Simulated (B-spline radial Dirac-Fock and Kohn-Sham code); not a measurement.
**Th³⁺ 3d5/2: cross section and angular parameters**

System: thorium as Th³⁺, [Rn] 5f1; threshold 3356.1 eV (orbital energy of the model). Method: Dirac-Hartree-Slater photoionisation with a Latter tail; cross sections with all multipoles, angular parameters from the dipole term and its interference with E2. Computed with an atomic code on a B-spline grid.

For linearly polarised light dσ/dΩ = σ/(4π) [1 + β P₂(cos θ) + (δ + γ cos²θ) sin θ cos φ], with θ from the polarisation vector and φ the angle between the beam and the projection of the electron momentum on the plane normal to the polarisation.

| hν (eV) | σ (kb) | β | γ | δ |
| --- | --- | --- | --- | --- |
| 3570 | 262 | 0.521 | -0.189 | -0.042 |
| 3800 | 223 | 0.724 | -0.290 | -0.038 |
| 5410 | 82.5 | 1.172 | -0.025 | 0.054 |
| 5414.7 | 82.3 | 1.172 | -0.024 | 0.054 |
| 6000 | ? | ? | ? | ? |
| 6190 | 55.3 | 1.220 | 0.194 | 0.077 |
| 8750 | 18.9 | 1.234 | 0.808 | 0.130 |
| 13300 | 4.77 | 1.142 | 1.555 | 0.209 |
| 13600 | 4.43 | 1.135 | 1.593 | 0.214 |

Question: Give the values at 6000 eV.

Answer: σ = 60.7 kb, β = 1.212, γ = 0.141, δ = 0.072.
